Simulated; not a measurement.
Saddle point of C₂H₁₀F₂Si, closed shell (C₂H₈Si (C[SiH2]C) + HF + HF → CH₅FSi ([CH3][SiH2][F]) + CH₄ + HF; bonds formed: Si1–F7, C2–H8, H6–F9; bonds broken: Si1–C2, H6–F7, H8–F9), PBE0-D4/def2-TZVP structure:

```tsv
atom	x (Å)	y (Å)	z (Å)
Si1	-0.6845	0.3213	-0.5256
C2	0.4209	-1.4450	-0.7425
H3	-1.8926	-0.5517	-0.6780
H4	-0.6542	1.0963	-1.7813
C5	-0.9689	1.1629	1.1043
H6	1.6496	0.5944	0.3898
F7	1.3222	1.1702	-0.4667
H8	0.8439	-0.8323	0.2867
F9	1.6611	-0.3044	1.1835
H10	1.4708	-1.7502	-0.8252
H11	-0.2099	-2.2847	-0.4702
H12	0.2064	-1.1454	-1.7780
H13	-1.9991	1.5329	1.0944
H14	-0.2852	1.9892	1.2856
H15	-0.8807	0.4466	1.9234
```

Energies are electronic, without zero-point energy. Barriers and step energies count from the start structure reached by relaxing down the imaginary mode; all methods use the PBE0-D4 structures, on which another method's saddle can fall below an end. Program: an electronic-structure code. Basis: def2-TZVPP, with def2-QZVPP for the basis limit. Cores are frozen in the correlated methods. B3LYP uses VWN-RPA correlation. Extrapolation: Hartree–Fock as exp(−7.88 √X), correlation as X^−2.97.

| method | barrier (kcal/mol) | step energy (kcal/mol) |
| --- | --- | --- |
| SPW92 | 18.27 | -27.14 |
| PBE-D4 | 31.17 | -29.96 |
| BLYP-D4 | 35.31 | -33.87 |
| r2SCAN-D4 | 33.21 | -33.34 |
| B97M-V | 39.76 | -34.88 |
| PBE0-D4 | 37.08 | -30.85 |
| B3LYP-D4 | 39.40 | -34.45 |
| r2SCAN0-D4 | 37.88 | -33.27 |
| BHLYP-D4 | 45.60 | -36.08 |
| CAM-B3LYP-D4 | ? | -35.02 |
| wB97X-V | ? | -33.68 |
| wB97M-V | 38.16 | -33.20 |
| B2PLYP | 41.84 | -34.52 |
| PBE-QIDH | 41.07 | -31.96 |
| RPA on PBE | ? | -33.66 |
| HF | 63.91 | -39.89 |
| MP2 | 41.45 | -32.86 |
| CCSD | 46.95 | -33.89 |
| CCSD(T) | 43.42 | -32.95 |

**Question.** Fill in the withheld barriers. (Judge from chemistry; the value comes from the calculation.)

**Answer.** The calculation gives: CAM-B3LYP-D4 38.76; wB97X-V 39.41; RPA on PBE 42.52 kcal/mol. Each is the energy of the saddle less that of the start structure, by the same method.

For comparison, the barrier by CCSD(T) at an estimated basis limit (MP2 extrapolated from triple and quadruple zeta, plus CCSD(T) − MP2 in triple zeta) is 42.90 kcal/mol.

No T1 diagnostic of these runs exceeds 0.012.

Labels in which every atom is bracketed show which atoms are joined, not bond orders.

For scale, one of the runs: CCSD(T)/def2-TZVPP, 306 basis functions, launched by `dft run in.yaml --threads 8 --pin off --events-out ev --progress --plain --max-ram 19148MiB`. Hardware: 8 CPU threads of an Intel Xeon, shared host. Wall time 4.4 min; peak host memory 11 GiB.
